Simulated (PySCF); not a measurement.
**Orbital picture of At₂⁺**

PBE at R = 2.798 Å; PySCF, scalar-relativistic core potentials, basis sets At def2-SVP with ECP60. State: ²Πg (doublet), unpaired electrons π ↑. Only the outer orbitals are listed.

| spin | orbital | occ. | ε (eV) | main shells (%) |
| --- | --- | --- | --- | --- |
| α | σg | 1 | -26.89 | 97 s |
| α | σu | 1 | -25.18 | 99 s |
| α | σg | 1 | -15.45 | 96 p |
| α | πu | 1 | -13.84 | 99 p |
| α | πu | 1 | -13.26 | 99 p |
| α | πg | 1 | -12.38 | 100 p |
| α | πg | 1 | -11.75 | 100 p |
| α | σu | 0 | -10.28 | 97 p |
| α | σg | 0 | -0.84 | 68 s, 28 d |
| α | πu | 0 | -0.65 | 97 d |
| β | σg | 1 | -26.62 | 96 s |
| β | σu | 1 | -24.86 | 100 s |
| β | σg | 1 | -15.29 | 95 p |
| β | πu | 1 | -13.25 | 99 p |
| β | πu | 1 | -13.11 | 99 p |
| β | πg | 1 | -11.58 | 100 p |
| β | πg | 0 | -11.69 | 100 p |
| β | σu | 0 | -10.09 | 97 p |
| β | σg | 0 | -0.58 | 72 s, 24 d |

Q: Which are the highest filled and the lowest empty level, where do they sit, and how wide is the gap?

A: Highest filled β πg at -11.58 eV (in %: 100 p); lowest empty β πg at -11.69 eV (in %: 100 p); the gap at PBE is -0.11 eV. Both belong to one degenerate shell, split only by its one-sided filling, so this is no excitation gap.

| Quantity | Value |
| --- | --- |
| bond order (Mayer) | 1.57 |
| ⟨S²⟩ | 0.751 |

These are scalar-relativistic numbers at best; spin–orbit coupling would shift them, the dissociation energy most. Counting both spins, an empty level lies below a filled one in this solution, because spin and occupation are held. The state was picked by a PBE0 search and need not be the measured ground state.
